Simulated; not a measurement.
Coulomb parameter of the 6d shell of the bohrium ion Bh2+ in the model configuration [Rn] 5f14 6d3 7s1 7p1, as a second difference U = [E(n + 1) + E(n - 1) - 2 E(n)] / (1)^2 with all orbitals relaxed. "Bare": the charge of the atom changes with n. "Screened": the 7p shell takes up the change at fixed total charge, which measures U(6d,6d) + U(7p,7p) - 2 U(6d,7p). Method: Dirac Kohn-Sham, LDA (Slater exchange, Perdew-Wang correlation), spin-unpolarised, spherical densities, finite nucleus; open shells are shared between the two j in proportion to 2j + 1; Fermi nuclear charge, rms radius 5.97 fm (estimated from 0.836 A^(1/3) + 0.57 fm); computed with a radial shooting solver on a logarithmic mesh with Libxc functionals.

case	configuration	E - E(n) (eV)
start	[Rn] 5f14 6d3 7s1 7p1	0.000
bare +1	[Rn] 5f14 6d4 7s1 7p1	-19.649
bare -1	[Rn] 5f14 6d2 7s1 7p1	29.990
screened +1	[Rn] 5f14 6d4 7s1	-8.314
screened -1	[Rn] 5f14 6d2 7s1 7p2	9.699

U(bare) = 10.341 eV, U(screened by 7p) = 1.385 eV, against the Slater integral F0(6d,6d) = 12.526 eV with frozen orbitals.

Time and hardware: 5 timed runs behind this needed 0.2 to 0.23 s of wall time each (median 0.22 s), on one thread (processor not recorded).
